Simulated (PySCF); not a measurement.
Species: `FC(F)C[C@H]1C[SiH2]C=C1[SiH3]`. The columns A, B, C and D hold Mulliken, IAO, Hirshfeld and ESP-fitted charges (e) of one PBE0/pcSseg-1 density (PySCF), in a shuffled order. Coordinates in Å (GFN2-xTB); the density's dipole moment is (1.85, 1.01, 0.58) D.

| atom | x | y | z | A | B | C | D |
| --- | --- | --- | --- | --- | --- | --- | --- |
| F1 | -1.401 | -3.117 | -1.447 | -0.258 | -0.309 | -0.113 | -0.306 |
| C2 | -1.057 | -2.402 | -0.344 | +0.552 | +0.453 | +0.149 | +0.539 |
| F3 | -2.170 | -2.359 | 0.431 | -0.257 | -0.309 | -0.106 | -0.307 |
| C4 | -0.612 | -1.003 | -0.728 | -0.573 | -0.285 | -0.086 | -0.225 |
| C5 | -0.080 | -0.216 | 0.478 | +0.369 | -0.105 | -0.026 | -0.299 |
| C6 | 1.344 | -0.661 | 0.851 | -0.570 | -0.541 | -0.161 | -0.444 |
| Si7 | 2.524 | 0.561 | -0.016 | +0.556 | +0.734 | +0.336 | +0.675 |
| C8 | 1.112 | 1.785 | -0.190 | -0.402 | -0.423 | -0.142 | -0.302 |
| C9 | -0.075 | 1.254 | 0.119 | -0.135 | -0.234 | -0.072 | -0.394 |
| Si10 | -1.706 | 2.205 | 0.106 | +0.348 | +0.590 | +0.312 | +0.561 |
| H11 | -0.300 | -2.986 | 0.201 | +0.021 | +0.133 | +0.045 | +0.090 |
| H12 | 0.163 | -1.083 | -1.493 | +0.175 | +0.152 | +0.047 | +0.146 |
| H13 | -1.475 | -0.494 | -1.161 | +0.194 | +0.152 | +0.041 | +0.148 |
| H14 | -0.771 | -0.383 | 1.312 | +0.007 | +0.139 | +0.034 | +0.141 |
| H15 | 1.470 | -0.590 | 1.932 | +0.144 | +0.155 | +0.041 | +0.153 |
| H16 | 1.514 | -1.703 | 0.589 | +0.150 | +0.136 | +0.034 | +0.133 |
| H17 | 3.040 | 0.064 | -1.296 | -0.122 | -0.126 | -0.079 | -0.076 |
| H18 | 3.628 | 0.998 | 0.840 | -0.116 | -0.118 | -0.075 | -0.077 |
| H19 | 1.198 | 2.818 | -0.487 | +0.174 | +0.150 | +0.040 | +0.096 |
| H20 | -1.411 | 3.637 | 0.072 | -0.081 | -0.111 | -0.072 | -0.091 |
| H21 | -2.459 | 1.855 | 1.312 | -0.084 | -0.115 | -0.073 | -0.081 |
| H22 | -2.487 | 1.842 | -1.082 | -0.091 | -0.118 | -0.074 | -0.079 |

Q: Which column most likely holds the ESP-fitted charges?

A: A. Σ q r misses the density's dipole by 0.05 D (A), 0.74 D (C), 1.57 D (B), 1.91 D (D). Charges fitted to the outside potential are the only set here that is tied to the molecule's multipoles.

Q: And the Hirshfeld charges?

A: C. The mean sizes are 0.098 e (C), 0.244 e (D), 0.245 e (A), 0.254 e (B), and Hirshfeld charges are commonly the smallest of these schemes.

As computed, A = ESP-fitted, B = IAO, C = Hirshfeld, D = Mulliken. Hydrogens on carbon: ESP-fitted +0.01 to +0.19, IAO +0.13 to +0.15, Hirshfeld +0.03 to +0.05, Mulliken +0.09 to +0.15 e.

The Mulliken scheme gives each basis function's population to the atom it is centred on and halves the overlap population of two atoms between them. The IAO scheme counts the electrons in orthogonalised intrinsic atomic orbitals, a minimal basis polarised so that it spans the occupied orbitals exactly.

Isolated species at its GFN2-xTB geometry (one conformer only).

Time and hardware: the PBE0/pcSseg-1 NMR shielding run behind this (22 atoms in its input) needed 2.9 min on one thread of Intel Xeon at 2.5 GHz, with a peak memory of 1 GiB. The host was shared, so the time is rough.
